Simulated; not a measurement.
The first iterations of a band of C$_{2}$H$_{3}$BO (7 atoms, charge 0, multiplicity 1).

Level of theory: RKS PBE0-D4/6-31G.

```yaml
movable_images: 5
climbing_image: yes
spring: 5.0 eV/Å²
optimiser: quadratic models (default)
start_path: IDPP
force_threshold: 0.05 eV/Å
iteration_limit: 60
end_points: relaxed
```

Image 0:

```xyz
7
Properties=species:S:1:pos:R:3
O -1.179 1.386 -0.430
C -0.291 0.831 0.423
B 0.410 -0.427 0.209
C 1.023 -1.586 -0.041
H -1.309 0.841 -1.232
H -0.179 1.471 1.295
H 1.524 -2.516 -0.224
```

Image 6:

```xyz
7
Properties=species:S:1:pos:R:3
O -1.193 1.012 -0.857
C -0.341 0.635 0.127
B 0.439 -0.588 0.079
C 1.209 -1.678 0.164
H -1.650 1.857 -0.689
H -0.279 1.323 0.974
H 1.815 -2.561 0.203
```

| iteration | highest image above the first end (eV) | largest band force component (eV/Å) |
| --- | --- | --- |
| 1 | 0.900 | 2.127 |
| 2 | 0.738 | 1.504 |

Task: Does the band converge within its limit, and where does its top end?

Result: The forces met the threshold. It ended after 7 iterations with the highest image 0.704 eV above the first end. A vibrational analysis at the climbing image gives one clearly imaginary mode, 765i cm⁻¹: a first-order saddle point. Limits of this set-up: no polarisation functions.

The run took 51 s on 1 thread of Arm Neoverse V1, with other jobs on the host, peak memory 0.2 GiB.
